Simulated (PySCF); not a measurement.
Constitutional and geometric isomers with formula CH3B3. Gas-phase values, no solvent. One relaxed conformer stands for each flexible species; it need not be the lowest. Strings in code marks are SMILES.

Calculation: PBE-D3(BJ)/def2-TZVP // PBE0-D3(BJ)/def2-TZVP in PySCF. All candidates: neutral, multiplicity 1. Delta-SCF ions had no search for a lower state. Excitations are Tamm–Dancoff values on a coarser integration grid. The basis has no diffuse functions, so Rydberg states are missing or too high.

* **vertical ionisation energy (Delta-SCF)**: 8.95 eV
* **HOMO**: -5.77 eV
* **T1 excitation (TDA)**: 0.27 eV

Task: Name which member has these values.
(A) `CB1B=B1`
(B) `B1B2BC12`
(C) `BB1B=C1`
(D) `B1B2CB12`

Result: D, `B1B2CB12`. The others give `B1B2BC12`: 10.06 eV, -6.64 eV, 3.43 eV; `BB1B=C1`: 10.19 eV, -6.90 eV, 2.04 eV; `CB1B=B1`: 9.34 eV, -6.11 eV, 0.93 eV
